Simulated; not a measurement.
Input and output for CrCl hexadecafluorophthalocyanine (CrC₃₂N₈ClF₁₆).

```yaml
crystal:
  periodic: [false, false, false]
  atoms:
    - {symbol: F, position_ang: [-6.048508, 5.024196, -0.069744]}
    - {symbol: C, position_ang: [-5.356268, 3.885927, -0.059565]}
    - {symbol: C, position_ang: [-6.059750, 2.658986, -0.059769]}
    - {symbol: F, position_ang: [-7.391805, 2.681327, -0.070081]}
    - {symbol: C, position_ang: [-5.373579, 1.430289, -0.049462]}
    - {symbol: F, position_ang: [-6.071779, 0.298820, -0.051938]}
    - {symbol: C, position_ang: [-3.973389, 1.459515, -0.035096]}
    - {symbol: C, position_ang: [-3.267145, 2.691317, -0.034886]}
    - {symbol: C, position_ang: [-3.949237, 3.914496, -0.049047]}
    - {symbol: F, position_ang: [-3.325489, 5.088664, -0.051024]}
    - {symbol: C, position_ang: [-1.848798, 2.357318, -0.022886]}
    - {symbol: N, position_ang: [-0.886833, 3.266953, -0.019690]}
    - {symbol: C, position_ang: [0.402850, 2.967835, -0.023090]}
    - {symbol: N, position_ang: [0.978484, 1.708742, -0.023445]}
    - {symbol: C, position_ang: [2.355920, 1.847871, -0.023482]}
    - {symbol: N, position_ang: [3.265489, 0.885910, -0.020549]}
    - {symbol: C, position_ang: [2.966389, -0.403757, -0.023870]}
    - {symbol: N, position_ang: [1.707294, -0.979365, -0.024008]}
    - {symbol: C, position_ang: [1.846511, -2.356798, -0.024434]}
    - {symbol: N, position_ang: [0.884585, -3.266351, -0.021594]}
    - {symbol: C, position_ang: [-0.405098, -2.967244, -0.024671]}
    - {symbol: N, position_ang: [-0.980791, -1.708193, -0.024179]}
    - {symbol: C, position_ang: [-2.358223, -1.847428, -0.024110]}
    - {symbol: N, position_ang: [-3.267829, -0.885519, -0.020481]}
    - {symbol: C, position_ang: [-2.968689, 0.404183, -0.023251]}
    - {symbol: N, position_ang: [-1.709643, 0.979877, -0.023509]}
    - {symbol: C, position_ang: [-2.692149, -3.265792, -0.037356]}
    - {symbol: C, position_ang: [-3.915303, -3.947863, -0.052847]}
    - {symbol: F, position_ang: [-5.089467, -3.324101, -0.054924]}
    - {symbol: C, position_ang: [-3.886712, -5.354913, -0.064891]}
    - {symbol: F, position_ang: [-5.024967, -6.047146, -0.076410]}
    - {symbol: C, position_ang: [-2.659768, -6.058346, -0.065185]}
    - {symbol: F, position_ang: [-2.682023, -7.390379, -0.076943]}
    - {symbol: C, position_ang: [-1.431055, -5.372164, -0.053650]}
    - {symbol: F, position_ang: [-0.299596, -6.070404, -0.056586]}
    - {symbol: C, position_ang: [-1.460378, -3.972011, -0.037714]}
    - {symbol: C, position_ang: [3.264873, -2.690843, -0.037277]}
    - {symbol: C, position_ang: [3.946978, -3.913965, -0.053239]}
    - {symbol: F, position_ang: [3.323308, -5.088168, -0.056138]}
    - {symbol: C, position_ang: [5.354027, -3.885414, -0.064821]}
    - {symbol: F, position_ang: [6.046183, -5.023708, -0.076749]}
    - {symbol: C, position_ang: [6.057449, -2.658504, -0.064494]}
    - {symbol: F, position_ang: [7.389488, -2.680804, -0.075918]}
    - {symbol: C, position_ang: [5.371269, -1.429808, -0.052409]}
    - {symbol: F, position_ang: [6.069501, -0.298354, -0.054567]}
    - {symbol: C, position_ang: [3.971097, -1.459070, -0.036928]}
    - {symbol: C, position_ang: [2.690037, 3.266161, -0.035892]}
    - {symbol: C, position_ang: [3.913266, 3.948126, -0.050620]}
    - {symbol: F, position_ang: [5.087424, 3.324352, -0.053012]}
    - {symbol: C, position_ang: [3.884716, 5.355179, -0.061326]}
    - {symbol: F, position_ang: [5.023010, 6.047351, -0.071990]}
    - {symbol: C, position_ang: [2.657821, 6.058736, -0.061218]}
    - {symbol: F, position_ang: [2.680230, 7.390769, -0.071835]}
    - {symbol: C, position_ang: [1.429061, 5.372641, -0.050133]}
    - {symbol: F, position_ang: [0.297601, 6.070857, -0.052026]}
    - {symbol: C, position_ang: [1.458287, 3.972478, -0.035686]}
    - {symbol: Cr, position_ang: [-0.001202, 0.000268, 0.217686]}
    - {symbol: Cl, position_ang: [-0.001276, 0.000069, 2.405063]}
basis:
  gaussian: {orbitals: cc-pVDZ, fitting: {mean_field: def2-universal-jkfit}, point_charges: [{charge: -1.00, position_ang: [11.852, 0.685, -0.600]}]}
magnetization: {spin_polarized: false, initial_magnetization: 3}
hamiltonian: {xc: {name: B97}}
scf: {lower_state_search: off}
output: {forces: true}
```

```sh
$ dft run in.yaml --threads 4 --pin off --events-out ev --progress --plain --max-ram 41984MiB --backend cuda --devices 0, --max-vram 37GiB
```

Shortened log:

```
Functional definition: B97
4640 factors; integrals over basis functions are off by at most 1.8e-1 eV
mean field evaluation 1: about -129451.6288 eV, gradient 1.3e2 eV
mean field evaluation 2: about -129451.6279 eV, gradient 1.3e2 eV
mean field evaluation 4: about -129444.3408 eV, gradient 1.2e2 eV
mean field evaluation 8: about -129487.7113 eV, gradient 6.1e0 eV
mean field evaluation 16: about -129490.5796 eV, gradient 2.1e-6 eV
mean field -129490.57960639 eV, -4758.6910286677 hartree, gradient 2.3e-6 eV, S^2 3.750000; 0 other end points of the search recorded, 0 dependent functions left out
reference -129490.57966021 eV, -4758.6910306452 hartree; 218, 215 occupied and 627, 630 virtual orbitals, 4640 factors
Total energy: -129490.57966021 eV, -4758.6910306452 hartree
Atom 0 force    -0.057472     0.076398    -0.001591 eV/Å
Atom 1 force     0.324427    -0.266744     0.002586 eV/Å
Atom 2 force     0.404927    -0.143370     0.003023 eV/Å
Atom 3 force    -0.100547     0.009085    -0.001845 eV/Å
Atom 4 force     0.003191     0.454555     0.005404 eV/Å
Atom 5 force    -0.042636    -0.055844    -0.001639 eV/Å
Atom 6 force    -0.110964     0.025029    -0.003308 eV/Å
Atom 7 force    -0.079301     0.073549    -0.003177 eV/Å
Atom 8 force    -0.376093    -0.202272     0.005833 eV/Å
Atom 9 force     0.012580     0.039731    -0.001809 eV/Å
Atom 10 force    -0.025005    -0.342858    -0.014844 eV/Å
Atom 11 force     0.057013     0.219128    -0.010323 eV/Å
Atom 12 force     0.054380    -0.170947    -0.010189 eV/Å
Atom 13 force     0.255112     0.372025    -0.127283 eV/Å
Atom 14 force    -0.281590    -0.037259    -0.011759 eV/Å
Atom 15 force     0.146365     0.033189    -0.006869 eV/Å
Atom 16 force    -0.182512    -0.132802    -0.010754 eV/Å
Atom 17 force     0.307705    -0.164140    -0.130546 eV/Å
Atom 18 force     0.034323     0.188834    -0.008867 eV/Å
Atom 19 force     0.118743    -0.171278    -0.010209 eV/Å
Atom 20 force    -0.172414     0.316631    -0.013555 eV/Å
Atom 21 force    -0.225533    -0.514106    -0.125340 eV/Å
Atom 22 force     0.203038     0.032492    -0.011953 eV/Å
Atom 23 force    -0.176890    -0.093912    -0.011367 eV/Å
Atom 24 force     0.215887     0.138899    -0.013364 eV/Å
Atom 25 force    -0.478974     0.313871    -0.125088 eV/Å
Atom 26 force    -0.091822    -0.099394    -0.003621 eV/Å
Atom 27 force     0.239571    -0.372652     0.005088 eV/Å
Atom 28 force    -0.063591     0.025323    -0.001619 eV/Å
Atom 29 force     0.280907     0.307910     0.003805 eV/Å
Atom 30 force    -0.075289    -0.051708    -0.001667 eV/Å
Atom 31 force     0.126797     0.375752     0.002638 eV/Å
Atom 32 force    -0.011239    -0.078185    -0.001748 eV/Å
Atom 33 force    -0.384271    -0.019911     0.005684 eV/Å
Atom 34 force     0.004529    -0.012482    -0.001089 eV/Å
Atom 35 force    -0.056337    -0.117484    -0.004197 eV/Å
Atom 36 force     0.136343    -0.133396    -0.003585 eV/Å
Atom 37 force     0.276307     0.255735     0.005552 eV/Å
Atom 38 force    -0.044313    -0.061773    -0.000940 eV/Å
Atom 39 force    -0.121530     0.232523    -0.000425 eV/Å
Atom 40 force    -0.063591     0.045056     0.000931 eV/Å
Atom 41 force     0.212106    -0.033880    -0.003836 eV/Å
Atom 42 force    -0.425440    -0.009773     0.005237 eV/Å
Atom 43 force     0.149866     0.068676     0.002685 eV/Å
Atom 44 force    -0.203644    -0.274666     0.002244 eV/Å
Atom 45 force     0.189460    -0.111592    -0.003781 eV/Å
Atom 46 force     0.077618     0.180447    -0.003606 eV/Å
Atom 47 force     0.067299     0.126398     0.005069 eV/Å
Atom 48 force    -0.209791     0.105161     0.000306 eV/Å
Atom 49 force    -0.126885    -0.111952    -0.000416 eV/Å
Atom 50 force    -0.109552    -0.047661     0.000673 eV/Å
Atom 51 force    -0.034689    -0.345702     0.002453 eV/Å
Atom 52 force    -0.012224     0.025140    -0.000681 eV/Å
Atom 53 force     0.397497    -0.066256     0.004765 eV/Å
Atom 54 force    -0.063976     0.041767    -0.001670 eV/Å
Atom 55 force     0.071882     0.173674    -0.002234 eV/Å
Atom 56 force     0.072624    -0.003983     0.090793 eV/Å
Atom 57 force    -0.015258    -0.000507     0.540351 eV/Å
Dipole moment:     1.006879     0.019518    -0.630107 e Å
Checks for a lower state left out: stability, starts, cluster_reference, orbital_swaps, neighbouring_geometries, increment
```

Run time 23 s (4 threads of AMD EPYC 7R13 on a shared host and a share (37 GiB) of an NVIDIA H100 80GB HBM3), peak host memory 5.5 GiB.

With spin_polarized false and unpaired electrons the run is restricted open-shell.
